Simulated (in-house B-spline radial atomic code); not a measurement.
# Bk3+: [Rn] (5f5/2)3 (5f7/2)4 (7d5/2)1 (an excited or competing configuration)

All numbers are computed (Dirac-Hartree-Fock, average of the jj configuration; Fermi nucleus of rms radius 5.81532 fm) with a radial B-spline atomic code at the basis-set limit, not measured.

Effective charges: Z_r = [3n² - l(l+1)]/(2<r>) from the radius, Z_e = n√(-2ε) from the energy, and Slater's rules. Values are occupation-weighted means over j. An effective charge above Z reflects the relativistic contraction of the inner shells.

```
shell  electrons   ε (eV)  <r> (bohr)     Z_r    Z_e  Slater
   1s          2  -132590      0.0126  119.03  98.72   96.70
   2s          2   -25507     0.05201  115.37  86.60   92.85
   2p          6   -21284      0.0491  101.84  79.10   92.85
   3s          2  -6667.7      0.1356   99.52  66.41   85.75
   3p          6  -5476.2      0.1401   89.22  60.19   85.75
   3d         10  -4315.2      0.1296   81.03  53.43   75.85
   4s          2  -1828.6      0.2934   81.79  46.37   69.25
   4p          6  -1428.6      0.3153   72.94  40.99   69.25
   4d         10  -991.44      0.3289   63.85  34.15   57.85
   4f         14  -569.17      0.3213   56.01  25.87   46.45
   5s          2  -462.26      0.6053   61.96  29.14   39.35
   5p          6  -331.07      0.6764   53.96  24.66   39.35
   5d         10  -179.67      0.7897   43.69  18.17   25.85
   6s          2  -102.71       1.318   40.98  16.49   13.30
   6p          6  -66.281       1.572   33.72  13.24   13.30
   5f          7  -49.114       1.105   28.52   9.50   16.90
   7d          1  -14.087       5.246   13.44   7.12    4.00
```

The least bound orbital is 7d5/2 at -14.09 eV, and it is also the most diffuse (<r> = 5.246 bohr).

For the 1s electron the small component carries 14.4 % of the norm, the zero-frequency Breit interaction raises the level by 616.2 eV, self-energy by 435.9 eV, and vacuum polarisation lowers it by 117.9 eV.

Time and hardware: the calculation behind this took 2.1 s on one thread (processor not recorded).
